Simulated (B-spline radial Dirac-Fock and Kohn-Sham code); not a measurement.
**Magnetic form factor of the 3d shell of Np⁶⁸⁺**

System: neptunium as Np⁶⁸⁺ in the configuration [Ar] 3d7.

Method: relativistic Hartree-Fock (Dirac-Fock) wave functions, averaged over the configuration. Computed with a radial finite-basis atomic code. ⟨j_K⟩ is the integral of the 3d radial density with the spherical Bessel function j_K(4πsr), s = sin θ/λ.

```
s (Å⁻¹)    ⟨j0⟩    ⟨j2⟩    ⟨j4⟩
      0  1.0000  0.0000  0.0000
   0.07  0.9993  0.0003  0.0000
   0.08  0.9991  0.0004  0.0000
   0.09  0.9988  0.0005  0.0000
   0.11  0.9983  0.0007  0.0000
   0.13  0.9976  0.0010  0.0000
   0.16  0.9963  0.0015  0.0000
   0.19  0.9948  0.0021  0.0000
   0.23  0.9925  0.0030  0.0000
   0.27  0.9896  0.0041  0.0000
   0.32  0.9855  0.0058  0.0000
   0.39  0.9785  0.0086  0.0000
   0.46  0.9702  0.0119  0.0001
   0.55  0.9576  0.0168  0.0001
   0.65  0.9413  0.0232  0.0002
   0.78  0.9166  0.0327  0.0005
   0.93  0.8836  0.0453  0.0009
    1.1  0.8410  0.0612  0.0017
   1.31  0.7823  0.0825  0.0033
   1.57  0.7027  0.1101  0.0063
```

Radial moments of the shell: ⟨r²⟩ = 0.01942, ⟨r⁴⟩ = 0.0006342, ⟨r⁶⟩ = 3.128e-05 in powers of bohr.
